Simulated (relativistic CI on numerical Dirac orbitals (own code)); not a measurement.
## Sensitivity of the levels of Ra25+ to α and to the nuclear radius

Method of calculation: Dirac-Coulomb-Breit CI, orbitals from a KLI potential per configuration, derivatives by finite differences, unscaled Slater integrals, QED left out (own radial code, finite nucleus).

CI space (outside the closed core [Kr] 4d10): 4f14 5s2 5p, 4f14 5s 5p2, 4f14 5s2 5d, 4f14 5p3, 4f14 5s 5p 5d, 4f14 5s2 5f, 4f12 5s2 5p3, 4f13 5s2 5p2. Levels of other configurations are missing.

With x = (α/α₀)² − 1 an excitation energy changes as ω = ω₀ + qx; K = 2q/ω₀ is the relative enhancement. Terms are leading LS components, so labels can repeat. The field-shift factor is F = δν/δ⟨r²⟩ for the transition from the lowest level.

Lowest level 4f14 5s2 5p 2P°_1/2.

```tsv
Level	ω₀ (cm⁻¹)	q (cm⁻¹)	K	F (GHz/fm²)
4f14 5s2 5p 2P°_3/2	413354	562400	2.72	-220
4f14 5s 5p2 4P_1/2	477274	116200	0.487	-1920
4f14 5s 5p2 4P_3/2	825450	661800	1.6	-2110
4f14 5s 5p2 2D_5/2	869222	667200	1.54	-2090
4f14 5s 5p2 2D_3/2	930133	662600	1.42	-2040
4f14 5s 5p2 2P_1/2	945076	647800	1.37	-2090
4f13 5s2 5p2 2F°_7/2	1173387	-873800	-1.49	352
4f14 5s2 5d 2D_3/2	1208745	608600	1.01	-310
4f14 5s 5p2 4P_5/2	1234457	1.007e+06	1.63	-1480
4f13 5s2 5p2 2F°_5/2	1243626	-811100	-1.3	357
4f14 5s2 5d 2D_5/2	1320940	879600	1.33	-1030
4f14 5s 5p2 2S_1/2	1356996	1.213e+06	1.79	-2300
4f14 5s 5p2 2P_3/2	1379399	1.186e+06	1.72	-2210
```

At this charge energies of transitions that change n are usually good to better than 1 %, and those within a shell (Δn = 0) to a few per cent.
